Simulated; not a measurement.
Exchange energies: the exact (Fock) value of the Kohn-Sham orbitals and density-functional approximations, in hartree. Species: Rn [Rn]; Kr [Kr]; Cu+ [Ar] 3d10. Calculated with a radial shooting solver on a logarithmic mesh with Libxc functionals: non-relativistic Kohn-Sham, exchange-only PBE, spin-polarised, spherical densities, point nucleus. Every spin shell is full or empty, so the densities are truly spherical. Functionals are evaluated on that one density, not self-consistently.

functional        Rn        Kr       Cu+
exact       -387.297  -93.7084  -65.3992
LDA          -372.89   -88.546   -61.675
B88          -387.38   -93.785   -65.716
PW91         -387.31   -93.745   -65.680
WC           -384.82   -92.821   -64.959
SOGGA        -380.36   -91.346   -63.859
B86b         -387.12   -93.784   -65.731
G96          -388.96   -94.031   -65.858
TPSS         -385.43   -93.625   -65.665
TASK         -380.35   -91.451   -63.802
MVS          -387.45   -93.769   -65.580

Time and hardware: 3 timed runs behind this took 0.24 to 0.41 s of wall time each, on one thread (processor not recorded).
